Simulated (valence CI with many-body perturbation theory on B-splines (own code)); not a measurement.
Results of a calculation; reference values are marked as such.
**Level structure of Lv⁵¹⁺**

Method: relativistic CI+MBPT: five valence electrons over a frozen Dirac-Fock core [Kr] 4d10 4f14, a basis of 9 s, 9 p, 8 d, 6 f, 3 g, 1 h functions for each j, with the one-electron correlation potential Σ1 (screened to all orders), the two-electron term Σ2, the three-electron term Σ3, Breit, model QED; selected single and double excitations, second order for the rest (own B-spline code, finite nucleus).

The last digits are not significant, and no measured levels were compared; by estimate large intervals hold to a few tenths of a per cent, small ones and those within an open d or f shell to about a per cent. The list stops below the first excitations out of the core. The start configuration was taken from a lighter ion of the sequence.

Levels 1 to 6 of 6, with energies above the lowest level, (5s^2 5p1/2^2 5p3/2) J=3/2. "Leading %" is the weight of the configuration and term that name the level; weights of strongly mixed levels are sums over their largest components and can fall short. In the jj column 3d3/2^4 stands for four electrons in 3d with j = 3/2.

```tsv
No.	Configuration	Term	J	E (cm⁻¹)	Leading %	Leading jj	g
1	5s²5p³	²P°	3/2	0	49	5s^2 5p1/2^2 5p3/2 (100 %)	1.335
2	5s²5p²5d	²D	3/2	1479600	43	5s^2 5p1/2^2 5d3/2 (100 %)	0.790
3	5s²5p²5d	²D	5/2	1979700	36	5s^2 5p1/2^2 5d5/2 (100 %)	1.198
4	5s²5p³	⁴S°	3/2	2724700	55	5s^2 5p1/2 5p3/2^2 (100 %)	1.462
5	5s²5p³	²D°	5/2	2760300	100	5s^2 5p1/2 5p3/2^2 (100 %)	1.194
6	5s²5p³	²P°	1/2	2813700	100	5s^2 5p1/2 5p3/2^2 (100 %)	0.657
```

The ionisation energy to 5s²5p² ³P0 of the next ion comes out as 2273.4 eV. All 6 levels together are meant to be complete up to 3287100 cm⁻¹.

The calculation behind this took 81 s of wall time on one thread of Intel Xeon 6975P-C (Granite Rapids). The host was shared, so the time is rough.
